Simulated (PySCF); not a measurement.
Job file and geometry (Å, from GFN2-xTB) of an NMR shielding run on SMILES [C@@H]1(C#C)N(B)[CH2][GeH2]1, C4H8BGeN, GIAO PBE0/pcSseg-1 NMR shielding, non-relativistic, gas phase in PySCF; density fitting, a coarse starting grid and PySCF grid level 2 are the driver's defaults:

```
$ OMP_NUM_THREADS=1 python probes_run.py task.json out

{"job": {"kind": "nmr", "xc": "PBE0", "basis": "pcSseg-1"}, "charge": 0, "multiplicity": 1}
B      0.591193     1.838728     0.915861
N     -0.024408     0.816945     0.234806
C     -1.438334     0.460031     0.253254
Ge    -1.183933    -0.682964    -1.360418
C      0.630511    -0.165053    -0.636994
C      1.292546    -1.208085     0.103866
C      1.799303    -2.076138     0.756844
H      1.748510     1.982826     0.796974
H     -0.064909     2.544480     1.583746
H     -1.695001    -0.112562     1.151464
H     -2.084185     1.338182     0.213445
H     -1.577621    -0.083959    -2.694879
H     -1.620822    -2.132415    -1.344710
H      1.347262     0.312805    -1.311999
H      2.275475    -2.824831     1.316827
```

Q: Write the output of this run.

A: 
```
coarse grid: 58216 points
cycle   1  E = -2312.8664379616  dE =  2.370e-01  |g| = 9.229e-01  |ddm| = 3.763e+00
cycle   2  E = -2312.8454354276  dE =  2.100e-02  |g| = 9.428e-01  |ddm| = 1.319e+00
cycle   3  E = -2312.9483289393  dE = -1.029e-01  |g| = 1.145e-01  |ddm| = 7.776e-01
cycle   4  E = -2312.9493913135  dE = -1.062e-03  |g| = 7.565e-02  |ddm| = 1.334e-01
cycle   5  E = -2312.9507350928  dE = -1.344e-03  |g| = 1.653e-02  |ddm| = 5.902e-02
cycle   6  E = -2312.9507915463  dE = -5.645e-05  |g| = 5.984e-03  |ddm| = 1.589e-02
cycle   7  E = -2312.9507997197  dE = -8.173e-06  |g| = 1.624e-03  |ddm| = 6.196e-03
final grid: 123048 points
cycle   8  E = -2312.9507949368  dE =  9.193e-07  |g| = 2.657e-03  |ddm| = 4.004e-03
cycle   9  E = -2312.9507910294  dE =  3.907e-06  |g| = 4.917e-03  |ddm| = 5.657e-03
cycle  10  E = -2312.9507964506  dE = -5.421e-06  |g| = 5.644e-04  |ddm| = 3.677e-03
cycle  11  E = -2312.9507965236  dE = -7.296e-08  |g| = 1.053e-04  |ddm| = 4.286e-04
cycle  12  E = -2312.9507965264  dE = -2.800e-09  |g| = 1.220e-05  |ddm| = 8.869e-05
cycle  13  E = -2312.9507965264  dE = -3.183e-12  |g| = 2.168e-06  |ddm| = 1.280e-05
converged SCF energy = -2312.9507965264

GIAO shielding tensors (ppm)
atom      isotropic    diamagn.    paramagn.     s11        s22        s33       span
  0 B       62.043     196.993    -134.949     26.287     46.065    113.777     87.490
  1 N      103.148     323.825    -220.677    -15.875    138.475    186.844    202.719
  2 C      135.762     247.159    -111.396     90.261    127.800    189.226     98.965
  3 Ge    1450.910    2755.468   -1304.558   1334.176   1481.775   1536.780    202.603
  4 C      131.925     243.759    -111.834     95.430    127.662    172.683     77.253
  5 C       96.642     260.767    -164.125    -12.534      2.576    299.883    312.416
  6 C      104.611     257.760    -153.149     40.008     52.669    221.157    181.149
  7 H       26.863      30.849      -3.986     23.477     26.986     30.125      6.647
  8 H       26.966      30.849      -3.883     24.080     27.036     29.782      5.702
  9 H       26.812      29.055      -2.243     23.273     25.363     31.801      8.528
 10 H       27.549      29.366      -1.817     23.845     25.936     32.866      9.021
 11 H       26.501      28.356      -1.855     20.817     21.491     37.194     16.377
 12 H       26.767      27.948      -1.181     20.702     22.226     37.372     16.670
 13 H       26.970      28.694      -1.724     23.313     26.441     31.155      7.843
 14 H       29.443      34.104      -4.662     24.920     25.183     38.225     13.306
```

Relativistic effects, spin–orbit coupling among them, are left out; they matter for Ge and for the light atoms bonded to it.

Size and cost of the density-fitted run: 183 basis functions, 52 s wall time on 1 thread of an Arm Neoverse N1, shared host; peak memory 0.97 GiB.
